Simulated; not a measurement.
Species: Mc. Configuration: [Rn] 5f14 6d10 7s2 7p3 (a chosen configuration; the ground configuration is not known). Method: Dirac Kohn-Sham, LDA (Slater exchange, VWN5 correlation), spin-unpolarised, spherical densities, finite nucleus; open shells fill j = l - 1/2 first; Fermi nuclear charge, rms radius 6.1 fm (estimated from 0.836 A^(1/3) + 0.57 fm); computed with a radial shooting solver on a logarithmic mesh with Libxc functionals.

Unscreened Slater integrals over Kohn-Sham orbitals (cm^-1). Large and small components are both included.

| integral | value |
|---|---|
| F0(7p3/2,7p3/2) | 52719 |
| F2(7p3/2,7p3/2) | 27652 |
| F0(7p3/2,7p1/2) | 61244 |
| G2(7p3/2,7p1/2) | 25334 |
| F0(7p3/2,7s1/2) | 64202 |
| G1(7p3/2,7s1/2) | 23782 |
| F0(7p3/2,6d5/2) | 66757 |
| F2(7p3/2,6d5/2) | 19464 |
| G1(7p3/2,6d5/2) | 7668.7 |
| G3(7p3/2,6d5/2) | 6149.9 |
| F0(7p1/2,7p1/2) | 77576 |
| F0(7p1/2,7s1/2) | 84716 |
| G1(7p1/2,7s1/2) | 55870 |
| F0(7p1/2,6d5/2) | 92190 |
| G3(7p1/2,6d5/2) | 20735 |
| F0(7s1/2,7s1/2) | 94644 |
| F0(7s1/2,6d5/2) | 106490 |
| G2(7s1/2,6d5/2) | 37855 |
| F0(6d5/2,6d5/2) | 129470 |
| F2(6d5/2,6d5/2) | 68975 |
| F4(6d5/2,6d5/2) | 46430 |

The calculation behind this took 0.24 s on one thread (processor not recorded).
